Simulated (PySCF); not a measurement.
Isomers of C8H9NSi, one GFN2-xTB conformer each. Single-point energies are computed at PBE0/pcSseg-1 (PySCF, gas phase, no added dispersion term), electronic only.

```csv
SMILES,GFN2-xTB relative energy (kJ/mol)
C#C[SiH2]n1ccc(C=C)c1,0.0
C#CC[SiH2]c1ccccn1,49.0
C#C/C(=C\C#N)C(=C)C[SiH3],201.4
C#C[Si@@H]1CC=C(C#N)CC1,151.7
C=C1C=C(C)C([SiH2]C#N)=C1,77.2
```

Conformers: `[CH:1]#[C:2][SiH2:3][n:4]1[cH:5][cH:6][c:7]([CH:8]=[CH2:9])[cH:10]1` with C2–Si3–N4–C5 -61°, C6–C7–C8–C9 -2°; `[CH:1]#[C:2][CH2:3][SiH2:4][c:5]1[cH:6][cH:7][cH:8][cH:9][n:10]1` with C2–C3–Si4–C5 180°, C3–Si4–C5–C6 180°; `[CH:1]#[C:2]/[C:3](=[CH:4]\[C:5]#[N:6])[C:7](=[CH2:8])[CH2:9][SiH3:10]` with C2–C3–C7–C8 158°, C3–C7–C9–Si10 93°; `[CH:1]#[C:2][Si@@H:3]1[CH2:4][CH:5]=[C:6]([C:7]#[N:8])[CH2:9][CH2:10]1` with C2–Si3–C4–C5 -155°, Si3–C4–C5–C6 49°, C5–C6–C9–C10 -58°, C6–C9–C10–Si3 55°; `[CH2:1]=[C:2]1[CH:3]=[C:4]([CH3:5])[C:6]([SiH2:7][C:8]#[N:9])=[CH:10]1` with C4–C6–Si7–C8 55°.

Task: What does PBE0/pcSseg-1 give for the same structures?

Result: 
```tsv
SMILES	PBE0/pcSseg-1 E (Eh)	PBE0/pcSseg-1 (kJ/mol)	GFN2-xTB (kJ/mol)	point group
C=C1C=C(C)C([SiH2]C#N)=C1	-653.84391	0.0	77.2	C1
C#CC[SiH2]c1ccccn1	-653.82300	54.9	49.0	Cs
C#C[SiH2]n1ccc(C=C)c1	-653.82180	58.0	0.0	C1
C#C[Si@@H]1CC=C(C#N)CC1	-653.81926	64.7	151.7	C1
C#C/C(=C\C#N)C(=C)C[SiH3]	-653.75569	231.6	201.4	C1
```

GFN2-xTB puts C#C[SiH2]n1ccc(C=C)c1 lowest instead; measured from each level's own lowest isomer, the values differ by up to 87.0 kJ/mol (C#C[Si@@H]1CC=C(C#N)CC1: 151.7 against 64.7). As drawn, the highest has a C≡C bond, which the lowest lacks. Neighbours about 10 kJ/mol apart or less (C#CC[SiH2]c1ccccn1 and C#C[SiH2]n1ccc(C=C)c1; C#C[SiH2]n1ccc(C=C)c1 and C#C[Si@@H]1CC=C(C#N)CC1) can change places with a better method, another conformer or zero-point energy.

Task: Which frontier levels, dipoles and rotational constants go with these structures?

Result: 
```csv
SMILES,"HOMO (eV, PBE0/pcSseg-1)",LUMO (eV),dipole (D),"A, B, C (MHz)"
C=C1C=C(C)C([SiH2]C#N)=C1,-6.69,-2.33,4.43,"2203, 701.9, 604.2"
C#CC[SiH2]c1ccccn1,-7.15,-1.06,3.04,"3961, 528.5, 470.1"
C#C[SiH2]n1ccc(C=C)c1,-5.95,-0.59,2.34,"3383, 531.6, 507.1"
C#C[Si@@H]1CC=C(C#N)CC1,-7.45,-1.29,4.83,"3276, 603.9, 554.8"
C#C/C(=C\C#N)C(=C)C[SiH3],-7.12,-2.61,4.29,"2106, 680.8, 543.8"
```

Time and hardware: 5 timed runs behind this (PBE0/pcSseg-1 NMR shielding; inputs of 19 atoms) needed 85 s to 1.9 min of wall time each (median 1.7 min), on one thread of Arm Neoverse N1. The hosts were shared with other jobs, which can slow a run.
